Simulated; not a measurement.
Input file:

```yaml
crystal:
  periodic: [false, false, false]
  atoms:
    - { symbol: B, position_ang: [0.0, 0.0, 0.0] }
    - { symbol: Cl, position_ang: [0.0, 0.0, 2.21] }
    - { symbol: F, position_ang: [1.1431, 0.0, -0.66] }
    - { symbol: O, position_ang: [-1.2211, 0.0, -0.705] }
    - { symbol: H, position_ang: [-1.7308, -0.8467, -0.4965] }
    - { symbol: S, position_ang: [0.0982, 2.076, 0.6906] }
    - { symbol: H, position_ang: [0.6507, 2.1151, 1.9763] }
    - { symbol: H, position_ang: [0.0608, 1.2857, 1.8263] }
basis:
  gaussian: { orbitals: def2-SVP }
hamiltonian:
  xc: hf
relax:
  f_tol: 0.15
  max_steps: 25
  restrain:
    - { distance: [0, 5], at: 3.09, k: 30.0 }
    - { distance: [7, 1], at: 2.57, k: 30.0 }
    - { distance: [0, 1], at: 1.86, k: 30.0 }
    - { distance: [7, 5], at: 1.4, k: 30.0 }
```

Run as:

```bash
$ dft run input.yaml --threads 1 --pin off --max-ram 2048MiB --backend cpu --events-out ev --progress --plain --runs-dir out
```

Hardware: 1 thread of Intel(R) Xeon(R) 6975P-C (Granite Rapids), with other jobs on the host.

Roughly how long does this run take, and how much memory?

22 s, with a peak of 0.2 GiB, for 16 ionic steps.
